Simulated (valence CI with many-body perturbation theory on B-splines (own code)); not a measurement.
The numbers below are computed, except where a source is named.
## Sm57+: what the settings do

Level of theory: valence CI with perturbative core correlation (CI+MBPT): three valence electrons over a frozen Dirac-Fock core [He], radial functions for each j: 6 s, 6 p, 5 d, 3 f, 1 g, with the one-electron correlation potential Σ1, the two-electron term Σ2, the three-electron term Σ3, Breit, model QED; selected CI, second order for the rest, scaled by the run's own slope (own B-spline code, finite nucleus).

The last digits are not significant, and no measured levels were compared; by estimate large intervals hold to a few tenths of a per cent, small ones and those within an open d or f shell to about a per cent.

The reference run has the lowest level (2s^2 2p1/2) J=1/2 and an ionisation energy of 12582.2 eV. Its largest variational space holds 3633 state functions.

Levels are named by their leading jj configuration (3d3/2^4 stands for four electrons in 3d with j = 3/2), which in mixed levels can hold well under half, so a name can repeat and another be missing. Letters in brackets count levels of one name in rising energy.

Changed runs:
A. Davidson tolerance 2e-05 → 0.001; natural orbitals for correlation on → off
B. cutoff of virtual states (hartree) 7688 → 12000; QED terms on → off
C. hole-hole ladder in Σ2 on → off; core polarisation of operators on → off
D. factor on the speed of light 1 → 1.1 (bad on purpose)

Excitation energies of the reference run in cm⁻¹, and shifts in cm⁻¹:

```csv
Level,Reference,A,B,C,D
(2s 2p1/2^2) J=1/2,1632220,+834,+79462,-104,-79945
(2s^2 2p3/2) J=3/2,5319550,-776,-6943,-19,-1031221
(2s 2p1/2 2p3/2) J=3/2 [a],6458780,-2860,+70846,-166,-1093360
(2s 2p1/2 2p3/2) J=5/2,6749220,-540,+70915,-166,-1087813
(2s 2p1/2 2p3/2) J=1/2,7214930,+1627,+71371,-164,-1094320
(2s 2p1/2 2p3/2) J=3/2 [b],7226290,+2470,+71217,-166,-1096760
(2p1/2^2 2p3/2) J=3/2,8944800,+3342,+148872,-76,-1167373
(2s 2p3/2^2) J=5/2,11923500,-2042,+62378,-166,-2112021
(2s 2p3/2^2) J=1/2,12627400,+2164,+62610,-45,-2124156
(2s 2p3/2^2) J=3/2,12634800,+2059,+62830,-166,-2123173
(2p1/2 2p3/2^2) J=3/2,13953500,-224,+142343,-166,-2190060
(2p1/2 2p3/2^2) J=5/2,14126700,+2373,+142337,-166,-2181762
Ionisation energy (eV),12582.2,-0.7,+0.16,-0.0033,-148.0
```

Timing: 5 timed runs behind this took 4.3 to 4.9 s of wall time each (median 4.7 s), on one thread of Intel Xeon Platinum 8488C (Sapphire Rapids). The hosts were shared with other jobs.
